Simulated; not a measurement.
Reaction (ligand exchange at the Al–C bond): `N=[CH][AlH][F]` + HBr → `[F][AlH][Br]` + `C=N`

Isolated molecules relaxed with PBE0-D4/def2-TZVP; ΔE leaves out vibrations. CCSD(T)/CBS is the MP2 limit (def2-TZVPP, def2-QZVPP) plus CCSD(T) − MP2 in def2-TZVPP, frozen cores. This one scheme is used for every species. DFT in def2-TZVPP. For Br outer-core shells are correlated without core-valence functions, which leaves a few kJ/mol of doubt a bond. Scalar relativity is left out up to krypton. One conformer a species, not always the lowest.

Problem. Is it downhill or uphill in electronic energy at CCSD(T)/CBS, and by how much? (Estimate.)

Solution. The program gave: Downhill: ΔE = -1.82 eV.

Problem. What do these levels give: revPBE-D4, BLYP-D4, PBE0-D4, ωB97X-V, revPBE, PBE0, r2SCAN0, HF/def2-SVP, CCSD(T)/def2-SVP, HF/def2-TZVPP, MP2/def2-TZVPP, HF/def2-QZVPP? (An estimate is asked.)

Solution. The program gave: revPBE-D4 -1.69, BLYP-D4 -1.68, PBE0-D4 -1.79, ωB97X-V -1.79, revPBE -1.73, PBE0 -1.80, r2SCAN0 -1.87, HF/def2-SVP -1.96, CCSD(T)/def2-SVP -1.79, HF/def2-TZVPP -2.00, MP2/def2-TZVPP -1.85, HF/def2-QZVPP -1.99 eV.

Largest T1 diagnostic among the species: 0.013.

Leaving LDA and LC-ωPBE aside and taking each functional with its dispersion term where it has one, the values, not all of them listed here, spread over 0.18 eV, from r2SCAN0-D4 to BLYP-D4. LDA lies +0.04 eV from PBE without D4. From r2SCAN to r2SCAN0 (25 % exact exchange), in def2-TZVPP and without D4, ΔE moves by −0.05 eV. In def2-TZVPP, CCSD(T) changes the Hartree–Fock value by +0.21 eV (the triples alone add +0.03 eV) and MP2 changes it by +0.15 eV.

Wall-clock times of runs on species here (2 to 7 atoms): CCSD(T)/def2-SVP single point (4 runs), 0.45 to 6.5 s each; PBE-D4/def2-TZVPP single point (4 runs), 0.55 to 4.1 s each; CCSD(T)/def2-TZVPP single point (4 runs), 0.89 to 69 s each; MP2/def2-QZVPP single point (2 runs), 2.8 to 39 s each. They ran on 2 threads of AMD EPYC 7R13 or Intel Xeon at 2.5 GHz (where recorded). Some hosts were shared with other jobs. The program was a development build.
